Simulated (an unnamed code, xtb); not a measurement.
One start, two levels: [Cl4HSi2]+ (intended: bonds 4 Cl–Si, 1 H–Si, 1 Si–Si), every atom displaced at random, sigma 0.20 A.

```xyz
7

Cl     1.2245     1.2401    -2.2823
Si     0.1179     1.1606    -0.7697
Cl    -1.2059     2.3352    -0.9901
Si     0.3012    -1.0630     0.9570
Cl     1.5077    -0.7234     2.0297
Cl    -1.9271    -1.0709     1.3026
H     -0.0183    -1.8786    -0.2472
```
Charge +1, spin multiplicity 1.

With GFN2-xTB (xtb) the first stationary point (very flat minimum (lowest mode 2 cm⁻¹; its symmetry is not resolved)) lies 92.2 kcal/mol below the start; the intended bonds are there; point group C1.

### Question
What does PBE0/def2-TZVP, restricted (unnamed code) give from the same start?

### Answer
The same connectivity: the first stationary point (very flat minimum (lowest mode 7 cm⁻¹; its symmetry is not resolved)) lies 106.9 kcal/mol below the start; the intended bonds are there; point group C1.
Bonds (Å): Cl1–Si2 1.974, Si2–Cl3 1.972, Si2–Si4 2.399, Si4–Cl5 2.009, Si4–Cl6 2.002, Si4–H7 1.471; angles (°): Cl1–Si2–Cl3 115.3, Cl1–Si2–Si4 123.5, Cl3–Si2–Si4 121.1, Si2–Si4–Cl5 100.7, Si2–Si4–Cl6 104.3, Si2–Si4–H7 107.1, Cl5–Si4–Cl6 115.0, Cl5–Si4–H7 113.7, Cl6–Si4–H7 114.2.  Bonds are judged by distance (1.2 times the sum of covalent radii, 1.32 for bridging hydrogen, 1.5 where pieces are held stiffly; atoms across a flat four-ring of two O, N, S or halogen bridges, and doubly bridged s-block atoms, are not joined).
